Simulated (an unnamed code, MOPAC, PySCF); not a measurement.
adamantane-like cage (HSi)3(tert-butylSi)O6, neutral singlet in the gas phase. The geometry has C3v symmetry (within 0.05 Å) and had no frequency check at the DFT level, so a distortion to lower symmetry isn't ruled out.

Z-matrix (Å, degrees):
```
Si
O 1 1.6856
Si 2 1.6727 1 117.55
O 3 1.6771 2 105.59 1 -55.69
O 3 1.6771 2 105.58 1 55.69
Si 5 1.6771 3 116.86 2 -55.60
O 6 1.6727 5 105.58 3 55.60
O 6 1.6771 7 105.58 1 55.69
Si 8 1.6771 6 116.86 7 -55.60
O 9 1.6727 8 105.59 6 55.60
H 3 1.4647 2 113.34 1 180.00
H 9 1.4647 10 113.34 1 180.00
H 6 1.4647 7 113.34 1 180.00
C 1 1.8555 2 113.85 3 179.99
C 14 1.5405 1 108.46 2 60.15
H 15 1.1014 14 111.55 1 60.44
H 15 1.1014 16 107.95 14 122.89
H 15 1.1037 16 107.86 17 116.29
C 14 1.5405 15 110.48 16 -58.28
H 19 1.1014 14 111.54 15 179.14
H 19 1.1014 20 107.95 14 122.88
H 19 1.1037 20 107.86 21 116.30
C 14 1.5405 15 110.48 16 179.16
H 23 1.1014 14 111.55 15 -58.31
H 23 1.1014 24 107.95 14 122.89
H 23 1.1037 24 107.86 25 116.30
```
Charge 0, spin multiplicity 1.

All levels are single points at this geometry (B3LYP-D3(BJ)/def2-SVP); Pople sets use spherical d functions. Orbital energies aren't observables, and empty levels follow the basis.

PBE-D3(BJ)/def2-SVP in the unnamed code gives HOMO (eV) = -7.07.

Question: Estimate the HOMO (eV) from each of these levels: B3LYP-D3(BJ)/def2-SVP in the unnamed code; CAM-B3LYP-D3(BJ)/def2-SVP in the unnamed code; HF/STO-3G in PySCF; PM6 in MOPAC; PM7 in MOPAC.

Answer: 
```json
[
 {"level": "B3LYP-D3(BJ)/def2-SVP in the unnamed code", "HOMO (eV)": "-8.18"},
 {"level": "CAM-B3LYP-D3(BJ)/def2-SVP in the unnamed code", "HOMO (eV)": "-9.75"},
 {"level": "HF/STO-3G in PySCF", "HOMO (eV)": "-8.18"},
 {"level": "PM6 in MOPAC", "HOMO (eV)": "-9.66"},
 {"level": "PM7 in MOPAC", "HOMO (eV)": "-10.29"}
]
```
